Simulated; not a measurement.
La2+, 55 electrons, occupied as [Kr] 4d10 5s2 5p5.75 5d1 4f0.25 (fractional occupations, a model configuration). Method: Dirac Kohn-Sham, PBE, spin-unpolarised, spherical densities, finite nucleus; open shells fill j = l - 1/2 first; Fermi nuclear charge, rms radius 4.855 fm; computed with a radial shooting solver on a logarithmic mesh with Libxc functionals.

Unscreened Slater integrals over Kohn-Sham orbitals (eV). Large and small components are both included. Empty in this configuration: 4f7/2.

| integral | value |
|---|---|
| F0(5d3/2,5d3/2) | 9.4988 |
| F2(5d3/2,5d3/2) | 4.9776 |
| F0(5d3/2,4f5/2) | 11.823 |
| F2(5d3/2,4f5/2) | 3.5443 |
| G1(5d3/2,4f5/2) | 2.2003 |
| G3(5d3/2,4f5/2) | 1.6462 |
| F0(5d3/2,5p3/2) | 10.919 |
| F2(5d3/2,5p3/2) | 5.3211 |
| G1(5d3/2,5p3/2) | 6.2449 |
| G3(5d3/2,5p3/2) | 3.8668 |
| F0(5d3/2,5p1/2) | 11.050 |
| G1(5d3/2,5p1/2) | 5.9406 |
| F0(5d3/2,4f7/2) | 11.805 |
| F2(5d3/2,4f7/2) | 3.5685 |
| G3(5d3/2,4f7/2) | 1.6724 |
| G5(5d3/2,4f7/2) | 1.2421 |
| F0(4f5/2,4f5/2) | 21.736 |
| F2(4f5/2,4f5/2) | 9.9653 |
| F4(4f5/2,4f5/2) | 6.1803 |
| F0(4f5/2,5p3/2) | 15.553 |
| F2(4f5/2,5p3/2) | 5.9668 |
| G2(4f5/2,5p3/2) | 3.6546 |
| G4(4f5/2,5p3/2) | 2.7270 |
| F0(4f5/2,5p1/2) | 16.063 |
| G2(4f5/2,5p1/2) | 4.0033 |
| F0(4f5/2,4f7/2) | 21.631 |
| F2(4f5/2,4f7/2) | 9.9124 |
| F4(4f5/2,4f7/2) | 6.1466 |
| G2(4f5/2,4f7/2) | 9.9002 |
| G4(4f5/2,4f7/2) | 6.1394 |
| G6(4f5/2,4f7/2) | 4.3964 |
| F0(5p3/2,5p3/2) | 13.446 |
| F2(5p3/2,5p3/2) | 7.2734 |
| F0(5p3/2,5p1/2) | 13.726 |
| G2(5p3/2,5p1/2) | 7.3796 |
| F0(5p3/2,4f7/2) | 15.515 |
| F2(5p3/2,4f7/2) | 5.9855 |
| G2(5p3/2,4f7/2) | 3.6962 |
| G4(5p3/2,4f7/2) | 2.7530 |
| F0(5p1/2,5p1/2) | 14.030 |
| F0(5p1/2,4f7/2) | 16.022 |
| G4(5p1/2,4f7/2) | 2.9904 |
| F0(4f7/2,4f7/2) | 21.528 |
| F2(4f7/2,4f7/2) | 9.8608 |
| F4(4f7/2,4f7/2) | 6.1136 |
| F6(4f7/2,4f7/2) | 4.3777 |

The calculation behind this took 0.15 s of wall time on one thread (processor not recorded).
